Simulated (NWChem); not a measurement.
System meant: CH$_{7}$GaO; SMILES of its parts O.[CH3][GaH2]

NWChem input:

```
start job
memory heap 200 mb stack 900 mb global 1100 mb
geometry units angstroms noautosym nocenter noautoz
  Ga     0.403058     0.122530     0.072321
  H      1.231446    -0.293877    -1.217681
  H      1.065905    -0.183595     1.483208
  C     -0.998666     1.505609    -0.070480
  H     -1.688123     1.478694     0.787307
  H     -1.586015     1.397248    -0.995258
  H     -0.535300     2.505991    -0.089873
  O     -0.793828    -1.723826     0.073792
  H     -0.590739    -2.217616     0.878413
  H     -0.493780    -2.281051    -0.655550
end
basis spherical
  * library 6-31g*
end
dft
  xc m06-2x
  iterations 150
end
property
  shielding 7 1 2 4 5 7 8 9
end
task dft property
```

End of the output:

```
 Vector   29  Occ=0.000000D+00  E= 8.678994D-02
              MO Center=  1.4D+00, -2.9D-01,  1.5D-01, r^2= 6.7D+00
   Bfn.  Coefficient  Atom+Function         Bfn.  Coefficient  Atom+Function
  ----- ------------  ---------------      ----- ------------  ---------------
    14      1.254390   1 Ga s                15      0.765909   1 Ga px
    10      0.630585   1 Ga s                34     -0.458418   2 H  s
    36     -0.459181   3 H  s                62     -0.409669   8 O  s
    72      0.349863   9 H  s                74      0.350297  10 H  s
    12      0.284364   1 Ga py               42     -0.254048   4 C  s

 center of mass
 --------------
 x =   0.00877715 y =  -0.01182628 z =   0.10016772

 moments of inertia (a.u.)
 ------------------
         369.080750311543         -10.870271611162          -7.415099947041
         -10.870271611162         174.902658948623          12.455509522966
          -7.415099947041          12.455509522966         495.642416656456

     Multipole analysis of the density
     ---------------------------------

     L   x y z        total         alpha         beta         nuclear
     -   - - -        -----         -----         ----         -------
     0   0 0 0     -0.000000    -26.000000    -26.000000     52.000000

     1   1 0 0     -0.386317      2.116491      2.116491     -4.619299
     1   0 1 0     -1.430892     -0.193192     -0.193192     -1.044508
     1   0 0 1      0.035686     -2.438775     -2.438775      4.913237

     2   2 0 0    -26.634948    -57.881834    -57.881834     89.128719
     2   1 1 0      1.895884      2.230301      2.230301     -2.564718
     2   1 0 1     -0.245143     -1.981478     -1.981478      3.717814
     2   0 2 0    -16.078153   -112.491092   -112.491092    208.904031
     2   0 1 1     -0.377728      3.736414      3.736414     -7.850557
     2   0 0 2    -24.610626    -24.336198    -24.336198     24.061770

          -----------------------------------------
          Chemical Shielding Tensors (GIAO, in ppm)
          -----------------------------------------

 ------------------------------------------------------------------------
  xm06: d2 not coded                    0
 ------------------------------------------------------------------------
 ------------------------------------------------------------------------
  current input line :
    25: task dft property
 ------------------------------------------------------------------------
 ------------------------------------------------------------------------
 This error has not yet been assigned to a category
 ------------------------------------------------------------------------
 For more information see the NWChem manual at https://nwchemgit.github.io

0: xm06: d2 not coded:Received an Error in Communication
```

Task: What is wrong, and how is it mended?

Result: The run crashed. Cause: this functional's second derivatives, which shieldings need, aren't coded here; the fix takes a hybrid GGA instead. This input runs:
```
start job
memory heap 200 mb stack 900 mb global 1100 mb
geometry units angstroms noautosym nocenter noautoz
  Ga     0.403058     0.122530     0.072321
  H      1.231446    -0.293877    -1.217681
  H      1.065905    -0.183595     1.483208
  C     -0.998666     1.505609    -0.070480
  H     -1.688123     1.478694     0.787307
  H     -1.586015     1.397248    -0.995258
  H     -0.535300     2.505991    -0.089873
  O     -0.793828    -1.723826     0.073792
  H     -0.590739    -2.217616     0.878413
  H     -0.493780    -2.281051    -0.655550
end
basis spherical
  * library 6-31g*
end
dft
  xc pbe0
  iterations 150
end
property
  shielding 7 1 2 4 5 7 8 9
end
task dft property
```
It converges to -2041.70535 Ha (PBE0/6-31G* (spherical d), GIAO).
